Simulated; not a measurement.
Values are calculated unless marked as measured or tabulated.
Species: Bh15+. Configuration: [Rn] 5f6 (the NIST ground configuration). Code: a radial shooting solver on a logarithmic mesh with Libxc functionals. Model: scalar-relativistic Kohn-Sham, SCAN, spin-polarised, spherical densities, finite nucleus; open shells are filled with parallel spins first (spin-orbit coupling, left out, can overturn this in heavy ions); meta-GGA in the generalised Kohn-Sham scheme; Fermi nuclear charge, rms radius 5.97 fm (estimated from 0.836 A^(1/3) + 0.57 fm). Some entries of the table are withheld. Estimate them.

orbital,occ.,eigenvalue (Ry),r(max) (bohr)
1s down,1,-12520.72,0.005937
1s up,1,-12520.72,0.005937
2s up,1,-2515.208,0.03745
2s down,1,-2515.198,0.03745
2p up,3,-1954.340,0.03388
2p down,3,-1954.330,0.03388
3s up,1,-684.3308,0.1076
3s down,1,-684.2307,0.1076
3p up,3,-533.1918,0.1146
3p down,3,-533.0695,0.1146
3d up,5,-431.9502,0.09474
3d down,5,-431.8340,0.09472
4s up,1,-207.8598,0.2384
4s down,1,-207.7764,0.2385
4p up,3,-158.6727,0.2626
4p down,3,-158.5976,0.2627
4d up,5,-119.9070,0.2652
4d down,5,-119.8113,0.2652
4f up,7,-82.75198,0.2247
4f down,7,-82.60179,0.2249
5s up,1,-68.54493,0.4779
5s down,1,-68.07376,0.4770
5p up,3,-52.19831,(1)
5p down,3,-51.65363,(2)
5d up,5,(3),0.5902
5d down,5,(4),0.5887
6s up,1,-27.17915,0.9217
6s down,1,-27.06776,0.9231
5f up,6,-24.48743,0.6476
6p up,3,(5),1.062
6p down,3,(6),1.063

Answer. 
(1) 5p up r(max) (bohr): 0.5396
(2) 5p down r(max) (bohr): 0.5380
(3) 5d up eigenvalue (Ry): -37.97405
(4) 5d down eigenvalue (Ry): -37.43461
(5) 6p up eigenvalue (Ry): -21.86881
(6) 6p down eigenvalue (Ry): -21.74224

Timing: the run behind this took 0.31 s on one thread (processor not recorded).
